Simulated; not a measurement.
Born–Oppenheimer molecular dynamics of CuHS (3 atoms, charge 0, multiplicity 1). It goes on from the last frame of an earlier run, with new velocities.

Theory: RKS PBE0/def2-SVP.

- ensemble: NVE (velocity Verlet)
- time step: 0.5 fs
- steps asked: 100
- starting velocities drawn for: 100 K
- seed: 731354

First frame:

```xyz
3
Properties=species:S:1:pos:R:3
S -0.464 0.555 -0.205
Cu 1.284 0.084 0.716
H -1.032 -0.616 -0.627
```

Problem. What does the run give?

Solution. The run went to its last step.

* steps done: 100
* time covered: 50 fs
* mean temperature over the second half: 488 K
* spread of the potential energy over the second half: 4.9 meV per atom
* mean potential energy of the second half above the start: -16.7 meV per atom

The conserved energy stayed within 0.04 meV per atom of its start (net change -0.016 meV per atom), so the integration is sound. The system heated up, since it started high on the potential surface and ran downhill. A run of 0.05 ps of so small a system gives no equilibrium averages.

Problem. What happens to the structure?

Solution. The same pairs are bonded in the first frame and the last. Pairs count as bonded within 1.25 times the sum of covalent radii (0.12 Å more for H–H). The details hang on the random start.

Problem. How do temperature and energy run in time?

Solution. 
```tsv
time (fs)	T (K)	potential energy less start (eV)	conserved less start (meV/atom)
0.0	100	0.000	0.00
4.0	88	0.002	0.04
8.0	427	-0.042	-0.02
12.0	700	-0.078	-0.01
16.0	885	-0.101	0.01
20.0	863	-0.099	-0.03
24.0	591	-0.063	0.01
28.0	399	-0.039	0.01
32.0	372	-0.035	-0.02
36.0	364	-0.034	0.02
40.0	575	-0.061	-0.01
44.0	678	-0.075	-0.03
48.0	513	-0.053	0.02
```

Time of the run: 4.2 min on 1 CPU thread of a shared host.
